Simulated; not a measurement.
The fluorine ion F+, configuration [He] 2s1.5 2p4 3d0.5 (fractional occupations, a model configuration). Calculated with a radial shooting solver on a logarithmic mesh with Libxc functionals: Dirac Kohn-Sham, LDA (Slater exchange, Perdew-Wang correlation), spin-unpolarised, spherical densities, point nucleus; open shells are shared between the two j in proportion to 2j + 1.

Normalised radial functions P(r) = r R(r) (large component), r in bohr:

```
   r/bohr * 3d5/2 (the largest magnitude, 0.419, reaches the edge; | marks zero)
 0.006326 *
 0.009362 *
  0.01385 *
  0.02034 *
   0.0301 *
  0.04455 *
  0.06593 *
   0.0968 *
   0.1433 *
    0.212 *
   0.3113 |*
   0.4606 | *
   0.6817 |   *
    1.009 |       *
    1.481 |               *
    2.192 |                           *
    3.244 |                                          *
    4.763 |                                                      *
    7.049 |                                               *
    10.43 |                     *
    15.44 |   *
```

3d5/2: eigenvalue -3.549 eV, 0 radial nodes, <r> = 5.96 bohr, 90 % of the charge inside 9.05 bohr.

Timing: the calculation behind this needed 0.11 s of wall time on one thread (processor not recorded).
